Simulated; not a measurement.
Th4.5+, 85.5 electrons, occupied as [Xe] 4f14 5d10 5f(up 0.5, down 0.5) 6p6 6s(up 0.25, down 0.25) (fractional occupations, a model configuration).

All-electron calculation, scalar-relativistic Kohn-Sham, r2SCAN, spin-polarised, spherical densities, finite nucleus; meta-GGA in the generalised Kohn-Sham scheme; Fermi nuclear charge, rms radius 5.7848 fm. Program: a radial shooting solver on a logarithmic mesh with Libxc functionals.

Energy parts (hartree):
total: -26431.1447
kinetic: 30776.9949
electron-nucleus: -66498.7213
Hartree: 9743.1119
exchange-correlation: -452.5302

Orbitals (lengths in bohr, moments of r in powers of bohr):
| orbital | occ. | eigenvalue (hartree) | <r> | <1/r> |
|---|---|---|---|---|
| 1s | 2 | -4045.298 | 0.01410 | 117.9 |
| 2s | 2 | -752.7022 | 0.05922 | 27.80 |
| 2p | 6 | -630.4356 | 0.05487 | 23.49 |
| 3s | 2 | -190.2976 | 0.1526 | 10.28 |
| 3p | 6 | -156.0274 | 0.1564 | 9.054 |
| 3d | 10 | -125.1284 | 0.1423 | 8.411 |
| 4s | 2 | -49.27018 | 0.3317 | 4.468 |
| 4p | 6 | -38.02160 | 0.3560 | 3.958 |
| 4d | 10 | -26.26793 | 0.3704 | 3.572 |
| 4f | 14 | -13.70458 | 0.3703 | 3.220 |
| 5s | 2 | -12.03457 | 0.6992 | 1.985 |
| 5p | 6 | -8.61275 | 0.7851 | 1.721 |
| 5d | 10 | -4.87184 | 0.9269 | 1.423 |
| 5f | 1 | -1.54225 | 1.423 | 0.9121 |
| 6s | 0.5 | -3.14835 | 1.520 | 0.8649 |
| 6p | 6 | -2.26892 | 1.790 | 0.7198 |

The highest occupied level is 5f at -41.967 eV. The electron density at the nucleus is 5.724e+06 e/bohr^3 (large components only). Summed over all electrons, <r^2> = 45.49 bohr^2, which gives a Langevin (diamagnetic) susceptibility term of -36 x 10^-6 cm^3/mol.

The run behind this needed 0.23 s (wall time) on one thread (processor not recorded).
